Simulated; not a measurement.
Results of a calculation; reference values are marked as such.
Question: The mean radii <r> (bohr) of the occupied orbitals of an atom or ion are listed with their occupations. Code: a radial shooting solver on a logarithmic mesh with Libxc functionals. Model: scalar-relativistic Kohn-Sham, r2SCAN, spin-polarised, spherical densities, finite nucleus; meta-GGA in the generalised Kohn-Sham scheme; Fermi nuclear charge, rms radius of each element as measured or else 0.836 A^(1/3) + 0.57 fm.

| orbital | occ. | <r> |
|---|---|---|
| 1s down | 1 | 0.009808 |
| 1s up | 1 | 0.009808 |
| 2s up | 1 | 0.04118 |
| 2s down | 1 | 0.04118 |
| 2p up | 3 | 0.04156 |
| 2p down | 3 | 0.04156 |
| 3s up | 1 | 0.1075 |
| 3s down | 1 | 0.1075 |
| 3p up | 3 | 0.1172 |
| 3p down | 3 | 0.1172 |
| 3d up | 5 | 0.1083 |
| 3d down | 5 | 0.1083 |
| 4s up | 1 | 0.2294 |
| 4s down | 1 | 0.2294 |
| 4p up | 3 | 0.2574 |
| 4p down | 3 | 0.2574 |
| 4d up | 5 | 0.2660 |
| 4d down | 5 | 0.2660 |
| 4f up | 7 | 0.2527 |
| 4f down | 7 | 0.2527 |
| 5s up | 1 | 0.4542 |
| 5s down | 1 | 0.4541 |
| 5p up | 3 | 0.5241 |
| 5p down | 3 | 0.5242 |
| 5d up | 5 | 0.5896 |
| 5d down | 5 | 0.5895 |
| 6s up | 1 | 0.9188 |
| 6s down | 1 | 0.9134 |
| 5f up | 7 | 0.6975 |
| 5f down | 6 | 0.6952 |
| 6p up | 3 | 1.123 |
| 6p down | 3 | 1.114 |
| 6d up | 5 | 1.412 |
| 6d down | 1 | 1.415 |

Name the element and its charge. Open shells, if any, are filled with parallel spins first.

Answer: Z = 112, copernicium, charge +7: Cn7+ in [Rn] 5f13 6d6. The 1s radius gives Z: for a bare nucleus <r> = (2 gamma + 1)/(2Z) with gamma = sqrt(1 - (Z/c)^2), 0.009609 bohr for Z = 112, and screening makes it slightly larger (0.009808 here). The occupations add up to 105, and the charge is Z minus that.

Timing: the calculation behind this took 0.33 s of wall time on one thread (processor not recorded).
